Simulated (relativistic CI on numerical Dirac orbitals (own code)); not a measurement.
**Inner-shell lines of Mc94+**

Computed by Dirac-Coulomb-Breit CI, KLI orbitals optimised for each configuration, QED by a radiative potential, valence Slater integrals scaled by 0.85 (own radial code, finite nucleus).

Configurations in the expansion (outside the closed core 1s2 2s2 3s2 3p6): 2p6.3d3, 2p5.3d4, 2p5.3d3.4s. Levels of other configurations are missing.

The table holds the strongest lines. The upper levels have an inner-shell vacancy. Auger decay, open to those above the ionisation limit, is not computed, and radiative decays to configurations outside the model are missing too. Absolute energies can be off by a few tenths of a per cent, and at this charge the scaling can make term splittings too narrow, so close lines can change order. LS names give the leading component, which can be well under half, for lower levels too. Brackets number the levels in order of energy.

| λ (Å) | Upper | Lower | A (s⁻¹) | gA (s⁻¹) |
| --- | --- | --- | --- | --- |
| 0.537332 | 2p5.3d4 2F°_5/2 [34] | 2p6.3d3 2D_3/2 [1] | 1.36e+16 | 8.14e+16 |
| 0.537274 | 2p5.3d4 2D°_3/2 [35] | 2p6.3d3 2D_3/2 [1] | 1.51e+16 | 6.04e+16 |
| 0.537134 | 2p5.3d4 2F°_5/2 [125] | 2p6.3d3 2D_3/2 [16] | 8.87e+15 | 5.32e+16 |
| 0.537102 | 2p5.3d4 2D°_3/2 [126] | 2p6.3d3 2D_3/2 [16] | 1.20e+16 | 4.80e+16 |
| 0.537081 | 2p5.3d4 2G°_9/2 [114] | 2p6.3d3 2F_7/2 [14] | 5.02e+15 | 5.02e+16 |
| 0.537067 | 2p5.3d4 4F°_9/2 [130] | 2p6.3d3 4F_9/2 [17] | 9.33e+15 | 9.33e+16 |
| 0.537059 | 2p5.3d4 2G°_7/2 [71] | 2p6.3d3 2G_7/2 [5] | 1.30e+16 | 1.04e+17 |
| 0.537038 | 2p5.3d4 2D°_5/2 [82] | 2p6.3d3 2D_5/2 [7] | 1.68e+16 | 1.01e+17 |
| 0.537022 | 2p5.3d4 2G°_7/2 [69] | 2p6.3d3 2H_9/2 [3] | 1.25e+16 | 9.98e+16 |
| 0.537016 | 2p5.3d4 2G°_9/2 [70] | 2p6.3d3 2H_9/2 [3] | 6.85e+15 | 6.85e+16 |
| 0.536993 | 2p5.3d4 2F°_5/2 [74] | 2p6.3d3 2G_7/2 [5] | 1.34e+16 | 8.05e+16 |
| 0.536956 | 2p5.3d4 2H°_11/2 [110] | 2p6.3d3 2H_11/2 [10] | 1.18e+16 | 1.41e+17 |
| 0.536897 | 2p5.3d4 2H°_9/2 [75] | 2p6.3d3 2H_9/2 [3] | 8.00e+15 | 8.00e+16 |
| 0.536869 | 2p5.3d4 2G°_9/2 [107] | 2p6.3d3 4F_9/2 [9] | 1.11e+16 | 1.11e+17 |
| 0.536839 | 2p5.3d4 4G°_5/2 [68] | 2p6.3d3 4F_5/2 [2] | 7.83e+15 | 4.70e+16 |
| 0.536835 | 2p5.3d4 2D°_5/2 [134] | 2p6.3d3 2D_5/2 [19] | 9.35e+15 | 5.61e+16 |
| 0.536829 | 2p5.3d4 2P°_3/2 [83] | 2p6.3d3 2D_5/2 [7] | 1.38e+16 | 5.54e+16 |
| 0.536797 | 2p5.3d4 4D°_5/2 [106] | 2p6.3d3 4F_7/2 [8] | 1.05e+16 | 6.31e+16 |
| 0.53671 | 2p5.3d4 4P°_5/2 [118] | 2p6.3d3 4P_5/2 [12] | 9.43e+15 | 5.66e+16 |
| 0.536527 | 2p5.3d4 2F°_5/2 [124] | 2p6.3d3 2F_7/2 [14] | 1.15e+16 | 6.92e+16 |
| 0.536518 | 2p5.3d4 2G°_9/2 [119] | 2p6.3d3 2H_11/2 [10] | 1.25e+16 | 1.25e+17 |
| 0.536245 | 2p5.3d4 2F°_7/2 [133] | 2p6.3d3 4F_9/2 [17] | 1.57e+16 | 1.25e+17 |
| 0.353581 | 2p5.3d4 2D°_5/2 [284] | 2p6.3d3 2D_5/2 [7] | 8.89e+15 | 5.33e+16 |
| 0.353422 | 2p5.3d4 2H°_9/2 [279] | 2p6.3d3 2H_9/2 [3] | 6.71e+15 | 6.71e+16 |
| 0.353363 | 2p5.3d4 2G°_7/2 [280] | 2p6.3d3 2G_7/2 [5] | 6.25e+15 | 5.00e+16 |
| 0.353216 | 2p5.3d4 2H°_11/2 [296] | 2p6.3d3 2H_11/2 [10] | 1.17e+16 | 1.40e+17 |
| 0.353185 | 2p5.3d4 2G°_7/2 [283] | 2p6.3d3 2H_9/2 [3] | 1.21e+16 | 9.70e+16 |
| 0.353148 | 2p5.3d4 2H°_9/2 [293] | 2p6.3d3 4F_7/2 [8] | 4.64e+15 | 4.64e+16 |
| 0.353108 | 2p5.3d4 2H°_11/2 [296] | 2p6.3d3 4F_9/2 [9] | 4.75e+15 | 5.70e+16 |
| 0.353101 | 2p5.3d4 2G°_7/2 [298] | 2p6.3d3 4F_9/2 [9] | 8.36e+15 | 6.69e+16 |
| 0.353006 | 2p5.3d4 4F°_9/2 [319] | 2p6.3d3 4F_9/2 [17] | 9.61e+15 | 9.61e+16 |
| 0.352995 | 2p5.3d4 2H°_11/2 [320] | 2p6.3d3 4F_9/2 [17] | 1.08e+16 | 1.30e+17 |
| 0.352948 | 2p5.3d4 2F°_7/2 [331] | 2p6.3d3 2D_5/2 [19] | 9.94e+15 | 7.95e+16 |
| 0.352919 | 2p5.3d4 2D°_5/2 [332] | 2p6.3d3 2D_5/2 [19] | 9.21e+15 | 5.52e+16 |
| 0.352859 | 2p5.3d4 2G°_9/2 [305] | 2p6.3d3 2H_11/2 [10] | 6.34e+15 | 6.34e+16 |

The calculation behind this needed 0.86 s (wall time) on one thread (processor not recorded).
